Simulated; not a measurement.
A rate constant, worked out

An elementary step of CH₆BNS, singlet (CH₆BNS ([CH3][NH][BH][SH]) → CH₅N ([CH3][NH2]) + BHS ([BH][S]) (still joined by a long B–N bond); B–N, S–H broken or loosened, N–H formed or tightened). The start structure is the reactant molecule, and the electronic barrier above it is 1.902 eV by CCSD(T) at an estimated basis limit (MP2 extrapolated from triple and quadruple zeta, plus CCSD(T) − MP2 in triple zeta). Computed with an electronic-structure code (basis: def2-TZVPP and def2-QZVPP); correlated methods freeze the cores. Extrapolation: Hartree–Fock as exp(−7.88 √X), correlation as X^−2.97. Harmonic wavenumbers at PBE0-D4/def2-TZVP, in cm⁻¹:

Start: 148, 185, 231, 359, 390, 634, 706, 870, 872, 1001, 1111, 1147, 1171, 1325, 1454, 1485, 1492, 1560, 2627, 2695, 3033, 3086, 3147, 3618.

Saddle: 1383i, 70, 192, 300, 504, 688, 830, 852, 880, 1056, 1083, 1130, 1147, 1180, 1372, 1451, 1490, 1503, 1627, 2649, 3040, 3113, 3140, 3519.

Q: Work out the transition-state-theory rate constant at 700 K from these numbers alone (harmonic vibrations; rotation, path degeneracy and anharmonicity left out), and the Wigner tunnelling factor. Use 1 cm⁻¹ = 1.2398 × 10⁻⁴ eV and k_B = 8.617 × 10⁻⁵ eV/K.

A: Zero-point energies, half the sums: start 34347/2 cm⁻¹ = 2.1292 eV; saddle, real modes only, 32816/2 cm⁻¹ = 2.0343 eV.
Barrier with zero-point energy: 1.902 + 2.0343 − 2.1292 = 1.8071 eV.
k_BT = 0.06032 eV, so the barrier is 29.96 k_BT.
Vibrational partition functions from the zero-point level, ln q = −Σ ln(1 − exp(−hν/k_BT)): start 6.367, saddle 5.978.
k = (k_BT/h) exp(ln q‡ − ln q) exp(−E0/k_BT), with log₁₀(k_BT/h in s⁻¹) = 13.16: log₁₀ k = 13.16 + (-0.389 − 29.96)/2.3026 = -0.02, so k ≈ 9.5 × 10^(-1) s⁻¹.
Wigner factor: 1 + (hν‡/k_BT)²/24 = 1 + (2.84)²/24 = 1.34. A change of 1 kcal/mol (0.043 eV) in the barrier would change k by a factor of 2.1 at this temperature.

The T1 diagnostic stays at or below 0.017.

Labels in which every atom is bracketed show which atoms are joined, not bond orders.

For scale, one of the runs: CCSD(T)/def2-TZVPP, 219 basis functions, launched by `dft run in.yaml --threads 4 --pin off --events-out ev --progress --plain --max-ram 9574MiB`. Hardware: 4 CPU threads of an AMD EPYC, shared host. Wall time 2.1 min; peak host memory 3.4 GiB.
